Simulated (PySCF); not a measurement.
How methods differ on the ionisation energy of Th⁶²⁺

Th⁶²⁺ [Ar] 3d10 (1S) → Th⁶³⁺ [Ar] 3d9 (2D), as a difference of total energies. Computed with PySCF 2.14 in an uncontracted even-tempered set (17 s from 18 bohr⁻², ratio 2.5; 13 p from 23 bohr⁻², ratio 2.5; 7 d from 23 bohr⁻², ratio 2.5; 4 f from 95 bohr⁻², ratio 2.7; 3 g from 140 bohr⁻², ratio 2.7), with the spin-free X2C one-electron Hamiltonian (Gaussian nucleus). Correlated levels: outer shells: [Ne] frozen; virtual orbitals above 40 to 60 times the deepest correlated orbital energy dropped. The calculations carry no spin-orbit coupling.

| method | ionisation energy (eV) |
| --- | --- |
| UHF | 7046.3 |
| LDA | 7041.5 |
| PBE | 7040.9 |
| PBE0 | 7042.8 |
| r2SCAN | 7043.7 |
| BHandHLYP | 7044.3 |
| r2SCANh | 7044.2 |
| MP2 (outer shells) | 7048.0 |
| SCS-MP2 (outer shells) | 7047.7 |

A first-order spin-orbit estimate (lowest level to lowest level, LS coupling) adds -67.864 eV.

Breit and QED terms and the two-electron picture change are absent.

For comparison: 6972 ± 15 eV (theoretical estimate listed by NIST; NIST Atomic Spectra Database, ionization energies).
